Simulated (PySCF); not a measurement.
**Two-component Hartree-Fock for Fm⁵⁶⁺ (fermium, charge +56)**

Start: [Kr] 4d8; 4d3/2 filled at m_j = -3/2, -1/2, +1/2, +3/2; 4d5/2 filled at m_j = -1/2, +1/2, +3/2, +5/2. Calculated with PySCF 2.14 in an uncontracted even-tempered set (16 s from 9.2 bohr⁻², ratio 2.8; 14 p from 12 bohr⁻², ratio 2.8; 9 d from 12 bohr⁻², ratio 2.8; 3 f from 50 bohr⁻², ratio 3): generalised Hartree-Fock with the X2C-1e Hamiltonian and a Gaussian nucleus; one run each with spin-orbit coupling (SO) switched off, then screened by Boettger's factors.

```tsv
spinor shell	electrons	ε, spin-free (eV)	ε, screened SO (eV)	weight of nominal j (screened SO)	rms radius, screened SO (bohr)
1s1/2	2	-145904.5	-145765.8	1.000	0.0134
2s1/2	2	-30798.6	-30753.0	1.000	0.0543
2p1/2	2	-25436.4	-29823.9	1.000	0.0451
2p3/2	4	-25436.4	-23982.3	1.000	0.0557
3s1/2	2	-10229.1	-10213.2	1.000	0.138
3p1/2	2	-8738.2	-9794.2	1.000	0.130
3p3/2	4	-8738.2	-8372.4	1.000	0.151
3d3/2	4	-7588.5	-7749.5	1.000	0.130
3d5/2	6	-7588.5	-7470.9	1.000	0.135
4s1/2	2	-4590.9	-4585.1	1.000	0.286
4p1/2	2	-4049.7	-4401.1	1.000	0.282
4p3/2	4	-4049.7	-3925.5	1.000	0.319
4d3/2	4	-3605.0	-3656.0	0.999	0.300
4d5/2	4	-3605.0	-3566.0	0.999	0.309
```

```csv
quantity,spin-free,screened SO
E (hartree),-32327.90106,-32484.73179
M_J,4,4
⟨J²⟩,20.000,20.000
⟨L²⟩,12.000,13.667
⟨S²⟩,2.000,2.021
```

Each row is a mean over spinors that exchange with the open shell spreads, by up to 29.129 eV (4p3/2).

Breit and QED terms are absent; they matter most for the inner s and p1/2 levels.

Densities and radii are taken from the X2C orbitals without a picture-change correction, which distorts them close to the nucleus.

Without spin-orbit coupling the j labels of p, d and f shells carry no meaning; the spin-free column gives the mean over the occupied spinors of each nl shell.

Run times: of two timed runs behind this, the shorter took 11 s of wall time and the longer 22 s, on one thread of Arm Neoverse N1. The hosts were shared, so the times are rough. Work shared with other runs, such as the integrals, isn't counted.
